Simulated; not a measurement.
Reactions of `[BH2][GaH][CH2][SiH2]F`.

Gas-phase electronic energies from the program, PBE0-D4/def2-TZVP geometries. CCSD(T)/CBS is the MP2 limit (def2-TZVPP, def2-QZVPP) plus CCSD(T) − MP2 in def2-TZVPP, frozen cores. This one scheme is used for every species, atoms too. DFT in def2-TZVPP. Open shells (•) are unrestricted, without spin–orbit coupling. Spin–orbit coupling would lower the free atoms: a little for B, C, F, Si; clearly for Ga. Bonds to Ga are less sure, by a few kJ/mol each and by 10 to 20 or more in all where they break to atoms, as the def2 sets lack core-valence functions. Scalar relativity is left out up to krypton. One conformer a species, not always the lowest.

```json
{"reaction": "`[BH2][GaH][CH2][SiH2]F` → `B[CH]([GaH2])[SiH2]F`", "CCSD/CBS(def2) (kcal/mol)": "-13.7", "B2PLYP (kcal/mol)": "-13.7", "ωB97M-V (kcal/mol)": "-13.4"}
{"reaction": "`[BH2][GaH][CH2][SiH2]F` + H₂ → `[BH2][GaH][CH3]` + `F[SiH3]`", "CCSD/CBS(def2) (kcal/mol)": "-0.4", "B2PLYP (kcal/mol)": "-1.1", "ωB97M-V (kcal/mol)": "2.4"}
{"reaction": "`[BH2][GaH][CH2][SiH2]F` + CH₃NH₂ → `[BH2][GaH2]` + `NCC[SiH2]F`", "CCSD/CBS(def2) (kcal/mol)": "11.5", "B2PLYP (kcal/mol)": "11.4", "ωB97M-V (kcal/mol)": "12.1"}
{"reaction": "`[BH2][GaH][CH2][SiH2]F` + `CCO[SiH2]Cl` → `[BH2][GaH][O]CC` + `F[SiH2]C[SiH2]Cl`", "CCSD/CBS(def2) (kcal/mol)": "8.3", "B2PLYP (kcal/mol)": "7.6", "ωB97M-V (kcal/mol)": "9.7"}
{"reaction": "`[BH2][GaH][CH2][SiH2]F` + SiH₄ → `[BH2][GaH][SiH3]` + `C[SiH2]F`", "CCSD/CBS(def2) (kcal/mol)": "-4.1", "B2PLYP (kcal/mol)": "-4.4", "ωB97M-V (kcal/mol)": "-2.4"}
{"reaction": "`[BH2][GaH][CH2][SiH2]F` + `C#CO` → `C#CO[SiH2]F` + `[BH2][GaH][CH3]`", "CCSD/CBS(def2) (kcal/mol)": "-20.9", "B2PLYP (kcal/mol)": "-21.5", "ωB97M-V (kcal/mol)": "-17.9"}
{"reaction": "`[BH2][GaH][CH2][SiH2]F` + `C1=NCC1` → `F[SiH2]C1C=NC1` + `[BH2][GaH][CH3]`", "CCSD/CBS(def2) (kcal/mol)": "4.3", "B2PLYP (kcal/mol)": "4.2", "ωB97M-V (kcal/mol)": "5.8"}
{"reaction": "`[BH2][GaH][CH2][SiH2]F` + `CO[SiH2]N` → `CO[SiH2]N[SiH2]F` + `[BH2][GaH][CH3]`", "CCSD/CBS(def2) (kcal/mol)": "-13.9", "B2PLYP (kcal/mol)": "-13.9", "ωB97M-V (kcal/mol)": "-11.5"}
{"reaction": "`[BH2][GaH][CH2][SiH2]F` → B• + C• + F• + Ga• + 7 H• + Si•", "CCSD/CBS(def2) (kcal/mol)": "932.0", "B2PLYP (kcal/mol)": "929.3", "ωB97M-V (kcal/mol)": "942.4"}
{"reaction": "`[BH2][GaH][CH2][SiH2]F` + `CF` → `[BH2][GaH][CH2]CF` + `F[SiH3]`", "CCSD/CBS(def2) (kcal/mol)": "11.0", "B2PLYP (kcal/mol)": "10.5", "ωB97M-V (kcal/mol)": "11.9"}
```

Question: Give the CCSD(T)/CBS values in the same order. (An estimate is asked.)

Answer: The calculation gave: -13.7, 1.5, 12.6, 8.7, -3.1, -19.6, 4.8, -12.8, 942.6, 11.5 kcal/mol.

Largest T1 diagnostic: 0.014, for `[BH2][GaH][O]CC`.

Wall times of runs on species here (2 to 14 atoms): PBE0-D4/def2-TZVPP single point (22 runs), 0.05 to 11 s each on 2 to 4 threads, plus one NVIDIA H100 GPU for 2 of the runs; B97M-V/def2-TZVPP single point (15 runs), 0.15 to 23 s each on 2 to 4 threads; CCSD(T)/def2-TZVPP single point (22 runs), 0.1 s to 6.7 min each on 2 to 4 threads, plus one NVIDIA H100 GPU for 5 of the runs; CCSD(T)/def2-QZVPP single point (7 runs), 0.15 to 33 s each on 2 to 4 threads, plus one NVIDIA H100 GPU for 2 of the runs; MP2/def2-QZVPP single point (15 runs), 4 to 61 s each on 2 to 4 threads, plus one NVIDIA H100 GPU for 2 of the runs; PBE0-D4/def2-TZVP vibrational analysis (15 runs), 0.15 s to 5.1 min each on 2 to 4 threads. They ran on various AMD EPYC, Arm Neoverse and Intel Xeon processors (where recorded). Some hosts and some GPUs were shared, so the times are rough. The program was a development build.
